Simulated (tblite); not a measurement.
Species: C5H6BClS.
Atom-mapped SMILES: `[BH2:1][c:2]1[cH:3][c:4]([CH3:5])[c:6]([Cl:7])[s:8]1` (hydrogens: H9, H10 on B1; H11 on C3; H12, H13, H14 on C5)

Computed with GFN2-xTB (tblite), gas phase: L-BFGS steps from a force-field or distance-geometry start until the largest atomic force falls under 0.01 eV/Å.

Step 4: E = -619.5773 eV
```
atom  x, y, z in Å  |  force x, y, z in eV/Å
B1      2.9253   -0.1349   -0.1151   -0.160  -0.025   0.176
C2      1.4790    0.3938   -0.1754    0.033  -0.276   0.013
C3      0.4248   -0.4767   -0.0732    0.036  -0.509  -0.105
C4     -0.8468    0.1001    0.0205   -0.248  -0.102  -0.027
C5     -2.0887   -0.7039    0.1230   -0.028  -0.030   0.032
C6     -0.8015    1.4627   -0.0412   -0.112  -0.249   0.075
Cl7    -2.2003    2.4607    0.0015    0.351   0.151  -0.046
S8      0.8275    2.0106   -0.1466    0.521   0.659  -0.013
H9      3.6837    0.2461    0.6798    0.131   0.375  -0.044
H10     3.2264   -1.1020   -0.7106   -0.215   0.118  -0.017
H11     0.5414   -1.5490   -0.0204    0.114   0.106  -0.106
H12    -2.8838   -0.0970    0.5318   -0.232   0.014   0.079
H13    -1.9049   -1.5566    0.7665   -0.114  -0.143   0.033
H14    -2.3829   -1.0544   -0.8626   -0.077  -0.090  -0.048
```

Step 5: E = -619.6154 eV
```
atom  x, y, z in Å  |  force x, y, z in eV/Å
B1      2.9070   -0.1453   -0.0885    0.205   0.108   0.024
C2      1.4743    0.3872   -0.1809    0.059  -0.019   0.108
C3      0.4217   -0.4814   -0.0843    0.099  -0.283  -0.039
C4     -0.8456    0.0932    0.0233   -0.387  -0.105  -0.079
C5     -2.0923   -0.7001    0.1247   -0.164  -0.166   0.039
C6     -0.7941    1.4500   -0.0386    0.190   0.157   0.046
Cl7    -2.1688    2.4615   -0.0019    0.118   0.255  -0.027
S8      0.8417    2.0178   -0.1452    0.212   0.223   0.012
H9      3.6924    0.2700    0.6706   -0.027   0.267  -0.084
H10     3.2139   -1.0883   -0.7150   -0.181   0.008   0.058
H11     0.5483   -1.5403   -0.0251    0.125  -0.305  -0.113
H12    -2.8974   -0.1024    0.5358   -0.099   0.015   0.022
H13    -1.9151   -1.5595    0.7600   -0.076  -0.148   0.112
H14    -2.3867   -1.0628   -0.8572   -0.073  -0.009  -0.080
```

Q: Estimate the geometry and energy of step 6. (The exact step hangs on the optimiser's Hessian estimate; all steps are aligned on step 5, rigid shifts and turns removed.)

A: E = -619.6304 eV, largest force 0.377 eV/Å
```
atom  x, y, z in Å  |  force x, y, z in eV/Å
B1      2.9035   -0.1475   -0.0781    0.228   0.161  -0.058
C2      1.4724    0.3838   -0.1811    0.109   0.085   0.139
C3      0.4215   -0.4855   -0.0893   -0.037  -0.185   0.005
C4     -0.8497    0.0881    0.0230   -0.146   0.112  -0.107
C5     -2.0968   -0.7012    0.1259   -0.205  -0.199   0.035
C6     -0.7881    1.4479   -0.0368    0.224   0.069   0.039
Cl7    -2.1547    2.4661   -0.0037    0.059   0.273  -0.019
S8      0.8505    2.0237   -0.1444    0.052  -0.057   0.032
H9      3.6953    0.2836    0.6658   -0.047   0.232  -0.077
H10     3.2062   -1.0830   -0.7157   -0.142  -0.038   0.087
H11     0.5531   -1.5428   -0.0288    0.116  -0.338  -0.119
H12    -2.9043   -0.1044    0.5377   -0.051  -0.003  -0.003
H13    -1.9202   -1.5632    0.7595   -0.077  -0.120   0.113
H14    -2.3894   -1.0662   -0.8564   -0.083   0.008  -0.067
```

The energy changes by -0.0150 eV. The first-order estimate −F·Δx gives -0.0195 eV and the mean of the old and new forces, exact on a quadratic surface, -0.0150 eV. The step makes an angle of 52° with the force vector and moves no atom by more than 0.015 Å.

What follows is the cost of the whole relaxation. The run took 1.6 s on an Intel Xeon at 2.50 GHz with one thread (shared host).
